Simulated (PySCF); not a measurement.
Compound: TiCpH3, C5H8Ti (singlet state).
Bonds: Ti1–C2, Ti1–C3, Ti1–C4, Ti1–C5, Ti1–C6, C2–C3, C2–C6, C3–C4, C4–C5, C5–C6. Hydrogens: H12, H13, H14 on Ti1; H7 on C2; H8 on C3; H9 on C4; H10 on C5; H11 on C6.

Computed with PySCF, PBE0-D3(BJ)/def2-SVP geometry optimisation, gas phase.

Question: What internal coordinates does the optimisation give?

Answer: 
```json
{"bond": "Ti1–C2, Ti1–C4, Ti1–C5", "length (Å)": "2.324"}
{"bond": "Ti1–C3, Ti1–C6", "length (Å)": "2.334"}
{"bond": "Ti1–H12, Ti1–H13, Ti1–H14", "length (Å)": "1.704"}
{"bond": "C2–C3 and 4 like bonds", "length (Å)": "1.416"}
{"bond": "C2–H7 and 4 like bonds", "length (Å)": "1.089"}
```

Bonds in one row agree within 0.01 Å and their mean is given. A selection of angles:
```json
{"angle": "C2–Ti1–C3", "degrees": "35.4"}
{"angle": "C2–Ti1–C4", "degrees": "58.9"}
{"angle": "C2–Ti1–H12", "degrees": "138.5"}
{"angle": "C2–Ti1–H13", "degrees": "91.9"}
{"angle": "C2–Ti1–H14", "degrees": "88.1"}
{"angle": "C3–Ti1–H12", "degrees": "116.9"}
{"angle": "C3–Ti1–H13", "degrees": "75.3"}
{"angle": "C3–Ti1–H14", "degrees": "123.3"}
{"angle": "C4–Ti1–H12", "degrees": "83.5"}
{"angle": "C4–Ti1–H13", "degrees": "98.1"}
{"angle": "C4–Ti1–H14", "degrees": "135.2"}
{"angle": "C5–Ti1–H12", "degrees": "80.5"}
{"angle": "C5–Ti1–H13", "degrees": "132.3"}
{"angle": "C5–Ti1–H14", "degrees": "103.0"}
{"angle": "C6–Ti1–H12", "degrees": "111.5"}
{"angle": "C6–Ti1–H13", "degrees": "127.3"}
{"angle": "H12–Ti1–H13", "degrees": "111.7"}
{"angle": "H13–Ti1–H14", "degrees": "113.6"}
{"angle": "Ti1–C2–C3", "degrees": "72.8"}
{"angle": "Ti1–C2–H7", "degrees": "118.4"}
{"angle": "C3–C2–C6", "degrees": "108.5"}
{"angle": "C3–C2–H7", "degrees": "125.9"}
{"angle": "Ti1–C3–C2", "degrees": "71.8"}
{"angle": "Ti1–C3–H8", "degrees": "121.1"}
{"angle": "C2–C3–C4", "degrees": "107.5"}
{"angle": "Ti1–C4–H9", "degrees": "118.9"}
```

Torsions: C2–Ti1–C4–C3 -37° (synclinal); C2–Ti1–C5–C4 -79° (synclinal). The mirror-image conformer, all signs reversed, is as good.

Ti1 (titanium bonded to 5 C and 3 H) has angles from 35.4° to 138.5°. All 5 C–C bonds measure 1.415 to 1.417 Å.

Point group: near Cs, missed by 0.24 Å at most; the miss may be what the optimiser left on a soft mode. No frequency check.

On one thread of an AMD EPYC, no GPU (shared host), this took 4.6 min and 0.56 GiB of memory at its peak. This is the geometry optimisation.
